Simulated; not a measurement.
Results of a calculation; reference values are marked as such.
Q: The mean radii <r> (bohr) of the occupied orbitals of an atom or ion are listed with their occupations. Level of theory: scalar-relativistic Kohn-Sham, RPBE, spin-unpolarised, spherical densities, point nucleus (a radial shooting solver on a logarithmic mesh with Libxc functionals).

orbital  occ.      <r>
1s          2  0.01341
2s          2  0.05633
2p          6  0.05269
3s          2   0.1454
3p          6   0.1500
3d         10   0.1365
4s          2   0.3145
4p          6   0.3394
4d         10   0.3520
4f         14   0.3474
5s          2   0.6529
5p          6   0.7361
5d         10   0.8639
6s          2    1.450
6p          6    1.807
7s          1    3.861
5f          5    1.489

Name the element and its charge.

A: Z = 93, neptunium, charge +1: Np+ in [Rn] 5f5 7s1. The 1s radius gives Z: for a bare nucleus <r> = (2 gamma + 1)/(2Z) with gamma = sqrt(1 - (Z/c)^2), 0.01327 bohr for Z = 93, and screening makes it slightly larger (0.01341 here). The occupations add up to 92, and the charge is Z minus that.

The run behind this took 0.29 s of wall time on one thread (processor not recorded).
